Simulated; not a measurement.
Consider the cleavage of the Si–Si bond: `F[Si](F)([SiH3])Cl` + `O[Si]1(O)CO1` → `O[Si]1(O[SiH3])CO1` + `F[SiH](F)Cl`.

Computed with an electronic-structure code on PBE0-D4/def2-TZVP structures; ΔE is electronic, products minus reactants. CCSD(T)/CBS is the MP2 limit (def2-TZVPP, def2-QZVPP) plus CCSD(T) − MP2 in def2-TZVPP, frozen cores. Functionals use def2-TZVPP. Each species was taken in one conformer, which may not be the lowest.

`F[Si](F)([SiH3])Cl`:

Z-matrix (Å, degrees):
```
Si
F 1 1.585
Si 1 2.330 2 111.5
F 1 1.585 2 106.4 3 121.7
Cl 1 2.034 2 107.7 3 -123.1
H 3 1.484 1 108.3 2 179.6
H 3 1.484 1 108.3 2 -60.9
H 3 1.484 1 109.5 2 59.3
```

`O[Si]1(O)CO1`:

Cartesian coordinates in Å:
```
O 1.902 -0.468 0.015
Si 0.442 0.231 -0.012
O 0.740 1.768 0.401
C -1.131 -0.613 0.149
O -0.624 -0.120 -1.199
H 1.954 -1.369 -0.307
H 0.003 2.379 0.351
H -2.054 -0.112 0.436
H -1.232 -1.696 0.167
```

`O[Si]1(O[SiH3])CO1`:

```xyz
12

O    -0.267   -2.021   -1.371
Si    0.201   -0.665   -0.616
O    -1.049   -0.225    0.290
Si   -1.631    0.992    1.231
C     1.887   -0.148   -0.314
O     1.054    0.462   -1.433
H     0.317   -2.351   -2.057
H    -2.383    1.953    0.388
H    -0.510    1.692    1.908
H    -2.531    0.390    2.242
H     2.758   -0.672   -0.704
H     2.153    0.594    0.436
```

`F[SiH](F)Cl`:

Z-matrix (Å, degrees):
```
Si
F 1 1.577
Cl 1 2.018 2 109.0
F 1 1.577 2 107.6 3 118.1
H 1 1.465 2 109.8 3 -122.4
```

(1) Is it downhill or uphill in electronic energy at CCSD(T)/CBS, and by how much? (An estimate is asked.)

(2) What do these levels give: B2PLYP, r2SCAN, PBE0, HF/def2-TZVPP, CCSD/def2-TZVPP, MP2/CBS(def2)? (Best estimate.)

Largest T1 diagnostic among the species: 0.012.

Results:

(1) The program gave: Downhill: ΔE = -109.2 kJ/mol.

(2) The program gave: B2PLYP -112.1, r2SCAN -99.5, PBE0 -89.3, HF/def2-TZVPP -136.7, CCSD/def2-TZVPP -114.3, MP2/CBS(def2) -116.5 kJ/mol.

In def2-TZVPP, CCSD(T) changes the Hartree–Fock value by +26.2 kJ/mol (the triples alone add +3.8 kJ/mol) and MP2 changes it by +19.0 kJ/mol. From PBE to PBE0 (25 % exact exchange), in def2-TZVPP and without D4, ΔE moves by −10.7 kJ/mol.

Wall times of runs on species here (5 to 12 atoms): PBE0-D4/def2-TZVPP single point (4 runs), 3 to 4 s each on 2 to 4 threads, plus one NVIDIA H100 GPU for one of the runs; MP2/def2-QZVPP single point (4 runs), 3.6 to 28 s each on 2 to 4 threads, plus one NVIDIA H100 GPU for one of the runs; CCSD(T)/def2-TZVPP single point (4 runs), 4.8 s to 3.1 min each on 2 to 4 threads, plus one NVIDIA H100 GPU for one of the runs; PBE0-D4/def2-TZVP vibrational analysis (3 runs), 52 s to 3 min each on 2 to 4 threads. They ran on AMD EPYC 7R13 or Arm Neoverse V1 (where recorded). Some hosts and some GPUs were shared with other jobs. The program was a development build.
